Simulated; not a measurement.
Am X, 86 electrons, occupied as [Hg] 5f3 6p3.

Calculated with a radial shooting solver on a logarithmic mesh with Libxc functionals: Dirac Kohn-Sham, exchange-only PBE, spin-unpolarised, spherical densities, finite nucleus; open shells fill j = l - 1/2 first; Fermi nuclear charge, rms radius 5.9048 fm.

Energy parts (eV):
part                   energy
total              -829166.37
kinetic            1032474.52
electron-nucleus  -2144434.79
Hartree             296332.74
exchange            -13538.83

Orbitals (lengths in bohr, moments of r in powers of bohr):
1s1/2: occ. 2; eigenvalue (eV) -125211.9; <1/r> 129.8
2s1/2: occ. 2; eigenvalue (eV) -23782.57; <1/r> 33.06
2p1/2: occ. 2; eigenvalue (eV) -22992.03; <1/r> 33.07
2p3/2: occ. 4; eigenvalue (eV) -18497.90; <1/r> 23.65
3s1/2: occ. 2; eigenvalue (eV) -6164.478; <1/r> 11.99
3p1/2: occ. 2; eigenvalue (eV) -5797.722; <1/r> 11.91
3p3/2: occ. 4; eigenvalue (eV) -4753.510; <1/r> 9.417
3d3/2: occ. 4; eigenvalue (eV) -4168.256; <1/r> 9.321
3d5/2: occ. 6; eigenvalue (eV) -3960.220; <1/r> 8.834
4s1/2: occ. 2; eigenvalue (eV) -1697.108; <1/r> 5.147
4p1/2: occ. 2; eigenvalue (eV) -1528.899; <1/r> 5.042
4p3/2: occ. 4; eigenvalue (eV) -1252.035; <1/r> 4.185
4d3/2: occ. 4; eigenvalue (eV) -983.3092; <1/r> 4.009
4d5/2: occ. 6; eigenvalue (eV) -932.8982; <1/r> 3.837
4f5/2: occ. 6; eigenvalue (eV) -579.2988; <1/r> 3.584
4f7/2: occ. 8; eigenvalue (eV) -565.7835; <1/r> 3.520
5s1/2: occ. 2; eigenvalue (eV) -482.0132; <1/r> 2.315
5p1/2: occ. 2; eigenvalue (eV) -414.6091; <1/r> 2.207
5p3/2: occ. 4; eigenvalue (eV) -345.6323; <1/r> 1.890
5d3/2: occ. 4; eigenvalue (eV) -245.6507; <1/r> 1.683
5d5/2: occ. 6; eigenvalue (eV) -235.0819; <1/r> 1.620
5f5/2: occ. 3; eigenvalue (eV) -124.7400; <1/r> 1.230
5f7/2: occ. 0; eigenvalue (eV) -123.0149; <1/r> 1.210
6s1/2: occ. 2; eigenvalue (eV) -167.4624; <1/r> 1.061
6p1/2: occ. 2; eigenvalue (eV) -144.6195; <1/r> 0.9803
6p3/2: occ. 1; eigenvalue (eV) -128.7054; <1/r> 0.8650
6d3/2: occ. 0; eigenvalue (eV) -97.3021; <1/r> 0.7311
6d5/2: occ. 0; eigenvalue (eV) -95.0639; <1/r> 0.7121
7s1/2: occ. 0; eigenvalue (eV) -83.9382; <1/r> 0.5712

The highest occupied level is 5f5/2 at -124.74 eV. The electron density at the nucleus is 7.884e+06 e/bohr^3. For comparison, the ionisation energy in NIST's Atomic Spectra Database is 141 eV (theoretical). In exact Kohn-Sham theory the highest level is minus the ionisation energy; the functional's error, spin-orbit coupling or QED terms that a run lacks, the filling of open shells and the uncertainty of a tabulated value can all part the two.

Beside tabulated values, note that spin-unpolarised runs miss the spin-polarisation part of the exchange energy of open shells.

The calculation behind this took 0.2 s on one thread (processor not recorded).
